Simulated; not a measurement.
Reading a saddle point

A first-order saddle point of CH4AlCl2F, closed shell, PBE0-D4/def2-TZVP, with one imaginary mode of 619i cm⁻¹:

Al1  (-0.090, -0.984, 0.298)
C2  (-0.281, 0.998, -0.124)
Cl3  (-1.268, -2.275, -0.847)
Cl4  (0.260, -1.460, 2.302)
H5  (1.037, 0.224, -0.557)
F6  (1.562, -0.701, -0.574)
H7  (-0.456, 1.457, 0.852)
H8  (-1.189, 1.058, -0.729)
H9  (0.425, 1.683, -0.622)
(Å)

Basis: def2-TZVPP and def2-QZVPP; cores frozen in the correlated methods. Extrapolation: Hartree–Fock as exp(−7.88 √X), correlation as X^−2.97.

(1) Which contacts change along the imaginary mode, and what lies on either side? (Judge from chemistry; the calculation decides.)

(2) Which side is lower, and how far does the saddle lie above each? (An estimate is asked for; the value comes from the calculation.)

T1 diagnostic: at most 0.010.

## Answers

(1) Computed: The step is CH₃AlCl₂ ([CH3][Al]([Cl])[Cl]) + HF → AlCl₂F ([F][Al]([Cl])[Cl]) + CH₄, with the molecules in contact on both sides. Shortening one way: Al1–F6, C2–H5; lengthening the same way: Al1–C2, H5–F6.
```tsv
pair	one side (Å)	saddle (Å)	other side (Å)
Al1–F6	2.09	1.89	1.64
C2–H5	2.74	1.59	1.10
Al1–C2	1.94	2.03	2.65
H5–F6	0.93	1.06	2.31
```

(2) By the calculation: The side with Al1–F6, C2–H5 short is lower by 35.27 kcal/mol; the saddle lies 42.42 kcal/mol above it and 7.15 kcal/mol above the other (CCSD(T) at an estimated basis limit (MP2 extrapolated from triple and quadruple zeta, plus CCSD(T) − MP2 in triple zeta); electronic energies).

Labels in which every atom is bracketed show which atoms are joined, not bond orders.

For scale, one of the runs: CCSD(T)/def2-TZVPP, 244 basis functions, launched by `dft run in.yaml --threads 4 --pin off --events-out ev --progress --plain --max-ram 9574MiB`. The run took 2.4 min on 4 CPU threads of an Arm Neoverse V1 (shared host), with 4.6 GiB of host memory at its peak.
